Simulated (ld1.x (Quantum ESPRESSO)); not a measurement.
# Pseudopotential generation for Mg: ultrasoft, PBE, scalar-relativistic.

Input for ld1.x (Quantum ESPRESSO) 7.5:

```
&input
   title='Mg', zed=12., rel=1, dft='PBE', iswitch=3,
   config='[Ne] 3s2 3p0 3d-2',
   nld=3, rlderiv=1.55, eminld=-8.0, emaxld=5.0, deld=0.04
 /
 &inputp
   pseudotype=3, tm=.true., lloc=-2, rcloc=1.25,
   nlcc=.false.,
   which_augfun='PSQ', rmatch_augfun_nc=.true.,
   file_pseudopw='Mg.UPF', file_wfcaegen='ae.wfc', file_wfcncgen='nc.wfc', file_beta='beta', file_chi='chi', file_wfcusgen='us.wfc'
 /
6
2S  1  0   2.00   0.00  1.15  1.25  0.0
3S  2  0   2.00   0.00  1.15  1.25  0.0
2P  2  1   6.00   0.00  1.25  1.40  0.0
3P  3  1   0.00   0.00  1.25  1.40  0.0
3D  3  2  -2.00   0.10  1.00  1.25  0.0
3D  3  2  -2.00   0.95  1.00  1.25  0.0
 &test
   configts(1)='2s2 2p6 3s2 3p0'
 /
```

Command:

```bash
ld1.x < Mg.in > Mg.out
```

Resulting log (shortened: banner, matrices, multipoles, cross overlaps and the repeated all-electron block are left out):

```
Program LD1 v.7.5
     --------------------------- All-electron run ----------------------------

     Mg
     scalar relativistic calculation

     atomic number is 12.00
     dft =PBE   lsd =0 sic =0 latt =0  beta=0.20 tr2=1.0E-14
     Exchange-correlation= PBE
                           (   1   4   3   4   0   0   0)
     mesh =1129 r(mesh) = 100.99726 a.u. xmin = -7.00 dx = 0.01250
     1 Ry =  13.60569312 eV, c = 137.03599908

     n l     nl                  e(Ry)          e(Ha)          e(eV)
     1 0     1S 1( 2.00)       -92.5826       -46.2913     -1259.6501
     2 0     2S 1( 2.00)        -5.8685        -2.9343       -79.8453
     2 1     2P 1( 6.00)        -3.4260        -1.7130       -46.6137
     3 0     3S 1( 2.00)        -0.3458        -0.1729        -4.7054
     3 1     3P 1( 0.00)        -0.0978        -0.0489        -1.3300

     final scf error:  8.4E-15 reached in  33 iterations

     Etot =    -400.560618 Ry,    -200.280309 Ha,   -5449.904849 eV

     Ekin =     401.022627 Ry,     200.511314 Ha,    5456.190804 eV
     Encl =    -960.774890 Ry,    -480.387445 Ha,  -13072.008314 eV
     Eh   =     191.866635 Ry,      95.933317 Ha,    2610.478556 eV
     Exc  =     -32.674991 Ry,     -16.337495 Ha,    -444.565895 eV

     normalization and overlap integrals

     s(1S/1S) =  1.000000  <r> =   0.1306  <r2> =    0.0230  r(max) =   0.0854
     s(2S/2S) =  1.000000  <r> =   0.6972  <r2> =    0.5856  r(max) =   0.5434
     s(2P/2P) =  1.000000  <r> =   0.6894  <r2> =    0.6113  r(max) =   0.4796
     s(3S/3S) =  1.000000  <r> =   3.1504  <r2> =   11.6544  r(max) =   2.5602
     s(3P/3P) =  1.000000  <r> =   4.5936  <r2> =   25.5117  r(max) =   3.4559

     ------------------------ End of All-electron run ------------------------

     --------------------- Generating US pseudopotential ---------------------

      Generating local potential from pseudized AE potential:
      Matching radius rcloc =   1.2500
      Enforcing V''(0)=0 (lloc=-2)

      Local pseudo, rcloc= 1.240 Estimated cut-off energy=    20.37 Ry
      Wfc-us  2S rcutus= 1.240  Estimated cut-off energy=    34.45 Ry
      Wfc-us  3S rcutus= 1.240  Estimated cut-off energy=    72.12 Ry
      Wfc-us  2P rcutus= 1.405  Estimated cut-off energy=    42.34 Ry
      Wfc-us  3P rcutus= 1.405  Estimated cut-off energy=    82.15 Ry
      Wfc-us  3D rcutus= 1.240  Estimated cut-off energy=    66.78 Ry
      Wfc-us  3D rcutus= 1.240  Estimated cut-off energy=    67.62 Ry

     Q pseudized with Bessel functions
     Expected ecutrho=     383.3767 due to l1=  2   l2=  2

     ------------------- End of pseudopotential generation -------------------

     Computing logarithmic derivative in   1.54321
     Computing logarithmic derivative in   1.54321
     Computing the partial wave expansion
     R is outside the sphere for l=    0 j= 0.00
     R is outside the sphere for l=    0 j= 0.00
     R is outside the sphere for l=    1 j= 0.00
     R is outside the sphere for l=    1 j= 0.00
     R is outside the sphere for l=    2 j= 0.00
     R is outside the sphere for l=    2 j= 0.00

     ---------------------- Testing the pseudopotential ----------------------

     Mg
     scalar relativistic calculation

     atomic number is 12.00   valence charge is 10.00
     dft =PBE   lsd =0 sic =0 latt =0  beta=0.20 tr2=1.0E-14
     mesh =1129 r(mesh) = 100.99726 xmin = -7.00 dx = 0.01250

     n l     nl             e AE (Ry)        e PS (Ry)    De AE-PS (Ry)
     1 0     2S   1( 2.00)       -5.86852       -5.86846       -0.00007
     2 1     2P   1( 6.00)       -3.42605       -3.42599       -0.00006
     2 0     3S   1( 2.00)       -0.34584       -0.34583       -0.00001
     3 1     3P   1( 0.00)       -0.09776       -0.09775       -0.00000

     eps = 8.5E-15  iter =  4

     Etot =    -400.560618 Ry,    -200.280309 Ha,   -5449.904849 eV
     Etotps =  -125.235320 Ry,     -62.617660 Ha,   -1703.913335 eV

     Ekin =      25.482330 Ry,      12.741165 Ha,     346.704757 eV
     Encl =    -219.127264 Ry,    -109.563632 Ha,   -2981.378309 eV
     Ehrt =      97.232771 Ry,      48.616386 Ha,    1322.919245 eV
     Ecxc =     -16.657103 Ry,      -8.328551 Ha,    -226.631427 eV
     Epseu=     -12.166054 Ry,      -6.083027 Ha,    -165.527602 eV

     ---------------------- End of pseudopotential test ----------------------
```

Generation and configuration tests took about 1.9 s on one core of a shared server CPU.
